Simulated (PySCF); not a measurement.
H$_{2}$Cl$_{2}$FGaS (SMILES S.[F][Ga]([Cl])[Cl]), singlet, at a GFN2-xTB geometry (such geometries of metal compounds can be far from the true shape); DF-CAMB3LYP/pcseg-3 in PySCF.

Input for PySCF:
```python
from pyscf import gto, scf, dft

mol = gto.M(
    atom='''
Ga    0.36567183    0.08257339    0.04174318
F     1.02012939   -1.59770621    0.11174612
Cl    0.19888300    0.98890460    1.91471493
Cl    0.65472014    1.02038127   -1.79941902
S    -2.00196977   -1.15547769   -0.24763400
H    -1.36390136   -1.95960945   -1.10186018
H    -1.63282663   -1.89102630    0.80422040
''',
    basis='pcseg-3',
    verbose=4,
    max_memory=1800,
)

mf = dft.RKS(mol)
mf.xc = 'camb3lyp'
mf = mf.density_fit(auxbasis='def2-universal-jkfit')
mf.kernel()
```

Output, abridged:

```
PySCF version 2.14.0

[INPUT] verbose = 4
[INPUT] num. atoms = 7
[INPUT] num. electrons = 92
[INPUT] charge = 0
[INPUT] spin (= nelec alpha-beta = 2S) = 0
[INPUT] symmetry False subgroup None
[INPUT] Mole.unit = angstrom
[INPUT] Symbol           X                Y                Z      unit          X                Y                Z       unit  Magmom
[INPUT]  1 Ga     0.365671830000   0.082573390000   0.041743180000 AA    0.691019610169   0.156041092277   0.078883177768 Bohr   0.0
[INPUT]  2 F      1.020129390000  -1.597706210000   0.111746120000 AA    1.927765158720  -3.019227164417   0.211169562283 Bohr   0.0
[INPUT]  3 Cl     0.198883000000   0.988904600000   1.914714930000 AA    0.375834400832   1.868758857323   3.618286824316 Bohr   0.0
[INPUT]  4 Cl     0.654720140000   1.020381270000  -1.799419020000 AA    1.237241752837   1.928241142936  -3.400409131133 Bohr   0.0
[INPUT]  5 S     -2.001969770000  -1.155477690000  -0.247634000000 AA   -3.783174574959  -2.183536377145  -0.467960439131 Bohr   0.0
[INPUT]  6 H     -1.363901360000  -1.959609450000  -1.101860180000 AA   -2.577400031322  -3.703125171610  -2.082213967764 Bohr   0.0
[INPUT]  7 H     -1.632826630000  -1.891026300000   0.804220400000 AA   -3.085595139597  -3.573521801350   1.519756299788 Bohr   0.0

nuclear repulsion = 675.232110664821
number of shells = 33
number of NR pGTOs = 645
number of NR cGTOs = 386
basis = pcseg-3
ecp = {}

******** <class 'pyscf.df.df_jk.DFRKS'> ********
method = DFRKS
initial guess = minao
damping factor = 0
level_shift factor = 0
DIIS = <class 'pyscf.scf.diis.CDIIS'>
diis_start_cycle = 1
diis_space = 8
diis_damp = 0
SCF conv_tol = 1e-09
SCF conv_tol_grad = None
SCF max_cycles = 50
direct_scf = False
XC library pyscf.dft.libxc version 7.1.2
    S. Lehtola, C. Steigemann, M. J. T. Oliveira, and M. A. L. Marques,  SoftwareX 7, 1–5 (2018)
XC functionals = camb3lyp
    T. Yanai, D. P. Tew, and N. C. Handy,  Chem. Phys. Lett. 393, 51 (2004)
radial grids:
    Treutler-Ahlrichs [JCP 102, 346 (1995); DOI:10.1063/1.469408] (M4) radial grids

becke partition: Becke, JCP 88, 2547 (1988); DOI:10.1063/1.454033
pruning grids: <function nwchem_prune>
grids dens level: 3
symmetrized grids: False
atomic radii adjust function: <function treutler_atomic_radii_adjust>
small_rho_cutoff = 0
Set gradient conv threshold to 3.16228e-05
Initial guess from minao.
tot grids = 111424
******** <class 'pyscf.df.df.DF'> ********
auxbasis = def2-universal-jkfit
Create RSH-DF object <pyscf.df.df.DF object> for omega=0.33
******** <class 'pyscf.df.df.DF'> ********
auxbasis = auxmol.basis = def2-universal-jkfit
init E= -3344.61217945451
  HOMO = -0.339185227548676  LUMO = -0.0733522068764643  gap/eV = 7.23368
cycle= 1 E= -3344.81314495816  delta_E= -0.201  |g|= 1.12  |ddm|= 2.04
  HOMO = -0.29434583198626  LUMO = -0.0422511861085332  gap/eV = 6.85984
cycle= 2 E= -3344.63961185908  delta_E= 0.174  |g|= 1.67  |ddm|= 1.24
  HOMO = -0.38186905179432  LUMO = -0.0162625893068881  gap/eV = 9.94866
cycle= 3 E= -3344.98447594436  delta_E= -0.345  |g|= 0.16  |ddm|= 0.708
  HOMO = -0.384722381104833  LUMO = -0.0129895645652961  gap/eV = 10.11537
cycle= 4 E= -3344.98791517274  delta_E= -0.00344  |g|= 0.0592  |ddm|= 0.0945
  HOMO = -0.384958404210348  LUMO = -0.0132065628674712  gap/eV = 10.11588
cycle= 5 E= -3344.98836778556  delta_E= -0.000453  |g|= 0.00897  |ddm|= 0.0284
  HOMO = -0.384465429138965  LUMO = -0.0124433296204554  gap/eV = 10.12324
cycle= 6 E= -3344.98838748689  delta_E= -1.97e-05  |g|= 0.00262  |ddm|= 0.00862
  HOMO = -0.384572270035446  LUMO = -0.0124909938044805  gap/eV = 10.12485
cycle= 7 E= -3344.98838922278  delta_E= -1.74e-06  |g|= 0.000546  |ddm|= 0.00305
  HOMO = -0.384568414567867  LUMO = -0.0124966477070089  gap/eV = 10.12459
cycle= 8 E= -3344.98838930285  delta_E= -8.01e-08  |g|= 0.000209  |ddm|= 0.000756
  HOMO = -0.384571950319977  LUMO = -0.012491579065822  gap/eV = 10.12482
cycle= 9 E= -3344.98838931311  delta_E= -1.03e-08  |g|= 3.51e-05  |ddm|= 0.000206
  HOMO = -0.384574788621955  LUMO = -0.0124948516066223  gap/eV = 10.12481
cycle= 10 E= -3344.98838931357  delta_E= -4.6e-10  |g|= 1.51e-05  |ddm|= 6e-05
  HOMO = -0.384572799804319  LUMO = -0.0124928877784936  gap/eV = 10.12481
Extra cycle  E= -3344.98838931359  delta_E= -2.46e-11  |g|= 1.21e-05  |ddm|= 1.97e-05
converged SCF energy = -3344.98838931359
```
